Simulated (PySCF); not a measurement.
PySCF input (M06-2X/def2-TZVPD):

```python
from pyscf import gto, scf, dft

mol = gto.M(
    atom='''
    C    -2.42378440    0.00527456    0.16041090
    C    -1.07798555    0.30311103    0.19688414
    C     0.02692804   -0.53967825    0.33311347
    Cl    1.62681265    0.10845838   -0.28493447
    H    -3.16491006    0.78839470    0.26682218
    H    -2.78352010   -1.01914476    0.18235962
    H    -0.82792627    1.36565531    0.17773636
    H    -0.03040735   -1.59094188    0.07451663
    ''',
    basis='def2-tzvpd',
    charge=-1,
    spin=0,
    verbose=4,
)

mf = dft.RKS(mol, xc='m062x').density_fit(auxbasis='def2-universal-jkfit')
mf.grids.level = 4
mf.conv_tol = 1e-9
mf.max_cycle = 100
mf.max_memory = 1500
mf.kernel()
if not mf.converged:
    mf = mf.newton()
    mf.kernel(mf.make_rdm1())
mf.analyze()
```

Output:

```
PySCF version 2.14.0

[INPUT] verbose = 4
[INPUT] num. atoms = 8
[INPUT] num. electrons = 40
[INPUT] charge = -1
[INPUT] spin (= nelec alpha-beta = 2S) = 0
[INPUT] symmetry False subgroup None
[INPUT] Mole.unit = angstrom
[INPUT] Symbol           X                Y                Z      unit          X                Y                Z       unit  Magmom
[INPUT]  1 C     -2.423784400000   0.005274560000   0.160410900000 AA   -4.580288700993   0.009967473828   0.303132668395 Bohr   0.0
[INPUT]  2 C     -1.077985550000   0.303111030000   0.196884140000 AA   -2.037097455739   0.572796832035   0.372057102871 Bohr   0.0
[INPUT]  3 C      0.026928040000  -0.539678250000   0.333113470000 AA    0.050886620671  -1.019844087885   0.629493226704 Bohr   0.0
[INPUT]  4 Cl     1.626812650000   0.108458380000  -0.284934470000 AA    3.074230364478   0.204956634114  -0.538448111748 Bohr   0.0
[INPUT]  5 H     -3.164910060000   0.788394700000   0.266822180000 AA   -5.980813222281   1.489850061059   0.504220844159 Bohr   0.0
[INPUT]  6 H     -2.783520100000  -1.019144760000   0.182359620000 AA   -5.260090651222  -1.925904477686   0.344609737980 Bohr   0.0
[INPUT]  7 H     -0.827926270000   1.365655310000   0.177736360000 AA   -1.564553901633   2.580714516458   0.335873042777 Bohr   0.0
[INPUT]  8 H     -0.030407350000  -1.590941880000   0.074516630000 AA   -0.057461563674  -3.006444433301   0.140816022426 Bohr   0.0

nuclear repulsion = 131.528429891562
number of shells = 75
number of NR pGTOs = 272
number of NR cGTOs = 193
basis = def2-tzvpd
ecp = {}

******** <class 'pyscf.df.df_jk.DFRKS'> ********
method = DFRKS
initial guess = minao
damping factor = 0
level_shift factor = 0
DIIS = <class 'pyscf.scf.diis.CDIIS'>
diis_start_cycle = 1
diis_space = 8
diis_damp = 0
SCF conv_tol = 1e-09
SCF conv_tol_grad = None
SCF max_cycles = 100
direct_scf = False
XC library pyscf.dft.libxc version 7.1.2
    S. Lehtola, C. Steigemann, M. J. T. Oliveira, and M. A. L. Marques,  SoftwareX 7, 1–5 (2018)
XC functionals = m062x
    Y. Zhao and D. G. Truhlar,  Theor. Chem. Acc. 120, 215 (2008)
    Y. Zhao and D. G. Truhlar,  Theor. Chem. Acc. 120, 215 (2008)
radial grids:
    Treutler-Ahlrichs [JCP 102, 346 (1995); DOI:10.1063/1.469408] (M4) radial grids

becke partition: Becke, JCP 88, 2547 (1988); DOI:10.1063/1.454033
pruning grids: <function nwchem_prune>
grids dens level: 4
symmetrized grids: False
atomic radii adjust function: <function treutler_atomic_radii_adjust>
small_rho_cutoff = 0
Set gradient conv threshold to 3.16228e-05
Initial guess from minao.
tot grids = 177352
******** <class 'pyscf.df.df.DF'> ********
auxbasis = def2-universal-jkfit
init E= -577.175777534591
  HOMO = -0.179371701998868  LUMO = -0.0407029223447744  gap/eV = 3.77337
[...]
cycle= 12 E= -576.870654084675  delta_E= -2.17e-10  |g|= 6.03e-06  |ddm|= 0.000571
  HOMO = -0.00898211801905191  LUMO = 0.13742953088546  gap/eV = 3.98406
Extra cycle  E= -576.870654084675  delta_E= -7.96e-13  |g|= 5.89e-06  |ddm|= 5.81e-05
converged SCF energy = -576.870654084675
**** SCF Summaries ****
Total Energy =                        -576.870654084675380
Nuclear Repulsion Energy =             131.528429891562126
One-electron Energy =                -1060.781973709053545
Two-electron Energy =                  352.382889732816011
Two-electron Coulomb Energy =          398.509254626411177
DFT Exchange-Correlation Energy =      -46.126364893595166
HOMO-LUMO gap [eV] =                     3.984063896165393
**** MO energy ****
MO #1   energy= -102.443074545976  occ= 2
MO #2   energy= -10.3526606082023  occ= 2
MO #3   energy= -10.3504976475321  occ= 2
MO #4   energy= -10.3132051023455  occ= 2
MO #5   energy= -9.60456005048329  occ= 2
MO #6   energy= -7.3260506669844   occ= 2
MO #7   energy= -7.3221862354512   occ= 2
MO #8   energy= -7.32181953070071  occ= 2
MO #9   energy= -0.743271196175655 occ= 2
MO #10  energy= -0.661839689007312 occ= 2
MO #11  energy= -0.530897060774105 occ= 2
MO #12  energy= -0.430027733079221 occ= 2
MO #13  energy= -0.326201718972311 occ= 2
MO #14  energy= -0.30821268796744  occ= 2
MO #15  energy= -0.244078901257846 occ= 2
MO #16  energy= -0.224850086322336 occ= 2
MO #17  energy= -0.216894269046408 occ= 2
MO #18  energy= -0.180634311724571 occ= 2
MO #19  energy= -0.14784464678301  occ= 2
MO #20  energy= -0.00898211801905191 occ= 2
MO #21  energy= 0.13742953088546   occ= 0
MO #22  energy= 0.16240575677115   occ= 0
MO #23  energy= 0.165721801918726  occ= 0
MO #24  energy= 0.177161753951527  occ= 0
MO #25  energy= 0.191646939207669  occ= 0
MO #26  energy= 0.200333296975761  occ= 0
MO #27  energy= 0.232016926678136  occ= 0
MO #28  energy= 0.250782452600465  occ= 0
MO #29  energy= 0.259350445340568  occ= 0
MO #30  energy= 0.269319563049895  occ= 0
MO #31  energy= 0.276524281200883  occ= 0
MO #32  energy= 0.307748092992407  occ= 0
MO #33  energy= 0.316648659848269  occ= 0
MO #34  energy= 0.327855965553595  occ= 0
MO #35  energy= 0.351905043868257  occ= 0
MO #36  energy= 0.356910729348932  occ= 0
MO #37  energy= 0.363109664825139  occ= 0
MO #38  energy= 0.37029758959747   occ= 0
MO #39  energy= 0.383969541638111  occ= 0
MO #40  energy= 0.390161100995592  occ= 0
MO #41  energy= 0.40209444957813   occ= 0
MO #42  energy= 0.41336749044589   occ= 0
MO #43  energy= 0.422249323193731  occ= 0
MO #44  energy= 0.429609429966558  occ= 0
MO #45  energy= 0.436351041183866  occ= 0
MO #46  energy= 0.442522012457703  occ= 0
MO #47  energy= 0.447907811129834  occ= 0
MO #48  energy= 0.457861439935874  occ= 0
MO #49  energy= 0.471624118735028  occ= 0
MO #50  energy= 0.475568947197996  occ= 0
MO #51  energy= 0.479529006753794  occ= 0
MO #52  energy= 0.481272500047275  occ= 0
MO #53  energy= 0.50723865973189   occ= 0
MO #54  energy= 0.510865625426601  occ= 0
MO #55  energy= 0.531448374551846  occ= 0
MO #56  energy= 0.537557905329559  occ= 0
MO #57  energy= 0.543003139690848  occ= 0
MO #58  energy= 0.557839589279346  occ= 0
MO #59  energy= 0.570618590384706  occ= 0
MO #60  energy= 0.582980070307152  occ= 0
MO #61  energy= 0.591452493339798  occ= 0
MO #62  energy= 0.598449405863202  occ= 0
MO #63  energy= 0.6145585097833    occ= 0
MO #64  energy= 0.623142648643698  occ= 0
MO #65  energy= 0.628032131648176  occ= 0
MO #66  energy= 0.647690464690867  occ= 0
MO #67  energy= 0.655689335639206  occ= 0
MO #68  energy= 0.664618094983867  occ= 0
MO #69  energy= 0.701665833643165  occ= 0
MO #70  energy= 0.733194021750025  occ= 0
MO #71  energy= 0.753495582653166  occ= 0
MO #72  energy= 0.780591340871405  occ= 0
MO #73  energy= 0.794745569701286  occ= 0
MO #74  energy= 0.814030970414043  occ= 0
MO #75  energy= 0.8299223338717    occ= 0
MO #76  energy= 0.830880729877247  occ= 0
MO #77  energy= 0.852056487697507  occ= 0
MO #78  energy= 0.85857259185346   occ= 0
MO #79  energy= 0.876465656568195  occ= 0
MO #80  energy= 0.891255914895154  occ= 0
MO #81  energy= 0.899710219321178  occ= 0
MO #82  energy= 0.902820825152751  occ= 0
MO #83  energy= 0.909343984564102  occ= 0
MO #84  energy= 0.920404647894306  occ= 0
MO #85  energy= 0.934510007000555  occ= 0
MO #86  energy= 0.950940192969879  occ= 0
MO #87  energy= 0.971966804093816  occ= 0
MO #88  energy= 0.983790928412058  occ= 0
MO #89  energy= 1.01767765124459   occ= 0
MO #90  energy= 1.03292086495631   occ= 0
MO #91  energy= 1.03828440104305   occ= 0
MO #92  energy= 1.06329072833237   occ= 0
MO #93  energy= 1.12869508577504   occ= 0
MO #94  energy= 1.16358122713886   occ= 0
MO #95  energy= 1.22633646914071   occ= 0
MO #96  energy= 1.23944948648353   occ= 0
MO #97  energy= 1.26991546749903   occ= 0
MO #98  energy= 1.31784431745915   occ= 0
MO #99  energy= 1.37246754786772   occ= 0
MO #100 energy= 1.4108441378095    occ= 0
MO #101 energy= 1.4579521880814    occ= 0
MO #102 energy= 1.48997674957897   occ= 0
MO #103 energy= 1.53785814316185   occ= 0
MO #104 energy= 1.58172970115912   occ= 0
MO #105 energy= 1.61984516347256   occ= 0
MO #106 energy= 1.64143312096489   occ= 0
MO #107 energy= 1.70646183971736   occ= 0
[...]
```
